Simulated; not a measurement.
Results of a calculation; reference values are marked as such.
Species: the berkelium ion Bk92+. Configuration: [He] 2s2 2p1. Level of theory: non-relativistic Kohn-Sham, LDA (Slater exchange, Perdew-Wang correlation), spin-unpolarised, spherical densities, point nucleus; relativity is left out, which matters for an element this heavy (a radial shooting solver on a logarithmic mesh with Libxc functionals).

Unscreened Slater integrals over Kohn-Sham orbitals (cm^-1).

F0(2p,2p): 3773500
F2(2p,2p): 1822400
F0(2p,2s): 3380100
G1(2p,2s): 1849100
F0(2p,1s): 5056100
G1(2p,1s): 1039000
F0(2s,2s): 3142000
F0(2s,1s): 4386800
G0(2s,1s): 452760
F0(1s,1s): 1.3235e+07

Derived for the open shells (J is the average intra-shell exchange parameter used in DFT+U). 2p: J = F2/5 = 364500 cm^-1.

Run time: the calculation behind this took 0.03 s on one thread (processor not recorded).
